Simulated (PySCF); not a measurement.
# F7H7 (charge 0, multiplicity 1)

Computed with CAM-B3LYP-D3(BJ)/def2-TZVP // B3LYP-D3(BJ)/def2-TZVP in PySCF.

```
Item                                      Value
----------------------  -----------------------
HOMO                                  -14.08 eV
dipole moment                            0.03 D
LUMO                                    0.99 eV
HOMO–LUMO gap                          15.07 eV
S1 excitation (TDA)                    11.52 eV
S1 oscillator strength                    0.007
T1 excitation (TDA)                    11.09 eV
S1–T1 gap (TDA)                         0.43 eV
total energy                       -19139.78 eV
cost                    roughly 30 core-minutes
```

```xyz
14

F      2.7003    -0.0537    -0.4535
H      2.3509     0.8510    -0.4110
F      1.7483     2.1941    -0.3342
H      0.8728     2.2691     0.0760
F     -0.4557     2.2843     0.7210
H     -1.2002     1.8554     0.2692
F     -2.2684     1.1448    -0.4509
H     -2.4214     0.2126    -0.2258
F     -2.5633    -1.2037     0.1458
H     -1.8076    -1.7825    -0.0415
F     -0.6030    -2.5776    -0.3484
H      0.2290    -2.3000     0.0656
F      1.4459    -1.7854     0.7215
H      1.9723    -1.1085     0.2661
```
